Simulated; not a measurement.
Po V, configuration [Xe] 4f14 5d8 6s2 6d2 (not the ground configuration).

All-electron calculation, Dirac Kohn-Sham, PBE, spin-unpolarised, spherical densities, point nucleus; open shells fill j = l - 1/2 first. Program: a radial shooting solver on a logarithmic mesh with Libxc functionals.

Energy parts (hartree):
part                       energy
total                 -22240.6621
kinetic                26144.6110
electron-nucleus      -56330.3938
Hartree                 8349.9420
exchange-correlation    -404.8213

Orbitals (lengths in bohr, moments of r in powers of bohr):
orbital  occ.  eigenvalue (hartree)   <1/r>  small-component weight
1s1/2       2             -3424.139   105.4                1.03e-01
2s1/2       2             -619.2413   26.16                2.40e-02
2p1/2       2             -595.2094   26.08                2.40e-02
2p3/2       4             -504.9141   20.52                2.10e-02
3s1/2       2             -151.9484   9.581                8.10e-03
3p1/2       2             -141.1024   9.484                8.04e-03
3p3/2       4             -120.8131   8.026                7.15e-03
3d3/2       4             -103.1515   7.927                7.04e-03
3d5/2       6             -98.86834   7.608                6.81e-03
4s1/2       2             -37.03047   4.078                2.82e-03
4p1/2       2             -32.29602   3.966                2.72e-03
4p3/2       4             -27.26051   3.463                2.38e-03
4d3/2       4             -19.58821   3.270                2.18e-03
4d5/2       6             -18.64855   3.159                2.09e-03
4f5/2       6              -8.66929   2.839                1.73e-03
4f7/2       8              -8.44906   2.797                1.70e-03
5s1/2       2              -8.44694   1.731                8.01e-04
5p1/2       2              -6.76755   1.615                7.16e-04
5p3/2       4              -5.74327   1.436                6.11e-04
5d3/2       4              -3.32954   1.197                4.41e-04
5d5/2       4              -3.18861   1.159                4.20e-04
6s1/2       2              -2.30072  0.7332                1.93e-04
6p1/2       0              -1.83327  0.6519                1.56e-04
6p3/2       0              -1.65058  0.5914                1.34e-04
6d3/2       2              -1.05905  0.4558                8.54e-05
6d5/2       0              -1.03712  0.4465                8.29e-05
7s1/2       0              -0.97817  0.3688                6.44e-05

The highest occupied level is 6d3/2 at -28.818 eV. The configuration is held as typed, so some empty levels lie below it. Summed over all electrons, <r^2> = 49.91 bohr^2, which gives a Langevin (diamagnetic) susceptibility term of -39.5 x 10^-6 cm^3/mol.

Time and hardware: the run behind this needed 0.18 s (wall time) on one thread (processor not recorded).
